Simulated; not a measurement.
Reaction (formal exchange of groups at the Si–Al bond): `[F][Al]([F])[SiH3]` + `ClCBr` → `[SiH3]C(Cl)Br` + `[F][AlH][F]`

Program: an electronic-structure code. Geometries: PBE0-D4/def2-TZVP. ΔE: electronic, gas phase. CBS: MP2 limit from def2 TZ/QZ plus the TZ coupled-cluster correction, frozen cores. This one scheme is used for every species. DFT in def2-TZVPP. B3LYP here is the variant with VWN-RPA as its local correlation; programs differ in this. For Br outer-core shells are correlated without core-valence functions, which leaves a few kJ/mol of doubt a bond. Scalar relativity is left out up to krypton.

`[F][Al]([F])[SiH3]`:

Cartesian coordinates in Å:
```
F 2.491 0.695 0.531
Al 1.065 0.804 -0.277
F 0.962 1.942 -1.459
Si -0.826 -0.637 0.228
H -1.990 0.192 0.643
H -0.494 -1.588 1.320
H -1.208 -1.407 -0.987
```

`ClCBr`:

```xyz
5

Cl   -0.324   -1.434    0.861
C    -0.126    0.016   -0.107
Br    1.470    1.012    0.327
H    -0.970    0.673    0.070
H    -0.050   -0.268   -1.151
```

`[SiH3]C(Cl)Br`:

Z-matrix (Å, degrees):
```
Si
C 1 1.894
H 1 1.483 2 108.5
H 1 1.480 2 107.8 3 120.5
H 1 1.485 2 108.2 3 -119.6
Cl 2 1.769 1 110.0 3 178.3
Br 2 1.945 1 108.7 3 -58.9
H 2 1.088 1 113.8 3 58.0
```

`[F][AlH][F]`:

Cartesian coordinates in Å:
```
F -0.899 -1.196 -0.628
Al 0.019 0.018 -0.019
F -0.070 0.315 1.590
H 0.949 0.863 -0.943
```

**Question.** Is it downhill or uphill in electronic energy at CCSD(T)/CBS, and by how much? (An estimate is asked.)

**Answer.** The program gave: Uphill: ΔE = +14.0 kJ/mol.

**Question.** What do these levels give: PBE-D4, r2SCAN-D4, PBE0-D4, B3LYP-D4, PBE, PBE0, B3LYP, CCSD/def2-TZVPP, CCSD(T)/def2-TZVPP, HF/CBS(def2), MP2/CBS(def2), CCSD/CBS(def2)? (Estimate.)

**Answer.** Computed: PBE-D4 29.7, r2SCAN-D4 21.7, PBE0-D4 28.0, B3LYP-D4 18.8, PBE 34.4, PBE0 32.0, B3LYP 26.7, CCSD/def2-TZVPP 18.1, CCSD(T)/def2-TZVPP 16.4, HF/CBS(def2) 20.4, MP2/CBS(def2) 3.3, CCSD/CBS(def2) 15.7 kJ/mol.

Largest T1 diagnostic among the species: 0.014.

The D4 term adds −7.8 kJ/mol with B3LYP and −4.0 kJ/mol with PBE0; it sums over pairs of atoms, weighted by their polarisabilities, and B3LYP, whose exchange is more repulsive, gets the larger term. In def2-TZVPP, CCSD(T) changes the Hartree–Fock value by −4.7 kJ/mol (the triples alone add −1.7 kJ/mol) and MP2 changes it by −15.4 kJ/mol.

Wall times of runs on species here (4 to 8 atoms): PBE-D4/def2-TZVPP single point (4 runs), 0.85 to 2.1 s each; PBE0-D4/def2-TZVPP single point (4 runs), 1.1 to 2.7 s each; B3LYP-D4/def2-TZVPP single point (4 runs), 1.4 to 4 s each; PBE0-D4/def2-TZVP relaxation (4 runs), 7 to 18 s each; PBE0-D4/def2-TZVP vibrational analysis (3 runs), 15 to 77 s each; CCSD(T)/def2-TZVPP single point (4 runs), 4.9 to 90 s each. They ran on 2 to 4 threads of Arm Neoverse V2 (where recorded). Some hosts were shared, so the times are rough. The program was a development build.
